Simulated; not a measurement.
Input:

Input:
```yaml
crystal:
  periodic: [false, false, false]
  atoms:
    - {symbol: In, position_ang: [0.20099291, 0.09424525, 0.34696298]}
    - {symbol: O, position_ang: [0.76554669, 0.25239686, -1.69724385]}
    - {symbol: H, position_ang: [-0.00728376, -0.07963176, -2.17159121]}
    - {symbol: O, position_ang: [-1.71788303, -0.70887872, -0.22809625]}
    - {symbol: H, position_ang: [-2.22267804, -0.88653031, 0.57312617]}
basis:
  gaussian:
    orbitals: def2-TZVPD
hamiltonian:
  xc: {name: wB97X-V}
total_charge: -1
output: {forces: true}
```

Question: Which total energy does the run end on?

Answer: -341.87591 Eh (wB97X-V/def2-TZVPD). The basis has 154 functions.
